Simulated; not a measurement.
Question: These are the eigenvalues of the occupied orbitals of an atom or ion with whole-number occupations (eV). Calculated with a radial shooting solver on a logarithmic mesh with Libxc functionals: Dirac Kohn-Sham, LDA (Slater exchange, Perdew-Wang correlation), spin-unpolarised, spherical densities, finite nucleus; Fermi nuclear charge, rms radius of each element as measured or else 0.836 A^(1/3) + 0.57 fm.

| orbital | eigenvalue |
|---|---|
| 1s1/2 | -121780.4 |
| 2s1/2 | -22933.07 |
| 2p1/2 | -22163.54 |
| 2p3/2 | -17907.15 |
| 3s1/2 | -5827.756 |
| 3p1/2 | -5470.217 |
| 3p3/2 | -4484.127 |
| 3d3/2 | -3909.425 |
| 3d5/2 | -3711.529 |
| 4s1/2 | -1501.126 |
| 4p1/2 | -1337.711 |
| 4p3/2 | -1077.568 |
| 4d3/2 | -815.1317 |
| 4d5/2 | -767.5828 |
| 4f5/2 | -421.9378 |
| 4f7/2 | -409.3118 |
| 5s1/2 | -335.2446 |
| 5p1/2 | -270.3627 |
| 5p3/2 | -206.7629 |
| 5d3/2 | -111.2190 |
| 5d5/2 | -101.7681 |
| 6s1/2 | -48.8931 |
| 6p1/2 | -30.1537 |
| 6p3/2 | -20.2067 |
| 7s1/2 | -4.0460 |
| 5f5/2 | -2.6516 |
| 5f7/2 | -1.6378 |

Which element is it, and in what charge state? The configuration may be excited. Open shells, if any, are shared by 2j + 1.

Answer: Z = 94, plutonium, charge 0: Pu in [Rn] 5f6 7s2. The list shows which subshells hold electrons but not how many an open one holds; the 1s level, -4475.3 hartree, gives Z - s = 94.6 by -(Z - s)^2/2, which with screening and relativity narrows Z to a few neighbours, and the depths of the outer levels then fix element, charge and occupations together.

Timing: the run behind this took 0.16 s of wall time on one thread (processor not recorded).
